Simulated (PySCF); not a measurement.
An unknown is described by computed data only.

Formula: C4H7P3Si.

* Triplet: lowest triplet excitation (Tamm–Dancoff): 2.56 eV [TDA PBE0/def2-SVPD]
* Polarisability: 153.0 au [PBE0/def2-SVPD]
* UV, first state: lowest singlet excitation: 3.35 eV (370 nm, f = 0.002) [TDDFT PBE0/def2-SVPD]
* Rotational structure: rotational constants A, B, C: 1.686, 0.798, 0.547 GHz [GFN2-xTB]
* Dipole: 0.97 D [PBE0/def2-SVPD]
* 13C NMR: chemical shifts (computed TMS as zero) by class: 210.2 (1 C), 197.3 (1 C), 187.3 (1 C), 32.3 (1 C) ppm [GIAO PBE0/pcSseg-1]

Gas-phase values; electronic properties from PySCF, density fitting. Levels stand in brackets. Isolated species at its GFN2-xTB geometry, gas phase. NMR classes are plain means over equivalent atoms (diastereotopic ones count apart unless rotation or inversion swaps them), as if these changed places fast.

Task: Propose a structure and show how it fits.

Result: Numbering: `[CH3:1][c:2]1[p:3][cH:4][p:5][c:6]([SiH3:7])[p:8]1`. 4 carbons fall into 4 classes; from least to most shielded: substituted aromatic carbon [C2] (210.2 ppm), substituted aromatic carbon [C6] (197.3 ppm), aromatic CH carbon [C4] (187.3 ppm), benzylic-type carbon [C1] (32.3 ppm). By its constants the optimised geometry is an asymmetric top. Structure: `Cc1pcpc([SiH3])p1`. The assignments are read from this structure; whether some other isomer fits the data as well wasn't checked.

Wall times with 15 atoms in the input: PBE0/pcSseg-1 NMR shielding, 38 s on one thread (processor not recorded); TDDFT PBE0/def2-SVPD, 46 s on one thread of Arm Neoverse V1. Each time covers all that its run computed. Some hosts were shared with other jobs, which can slow a run.
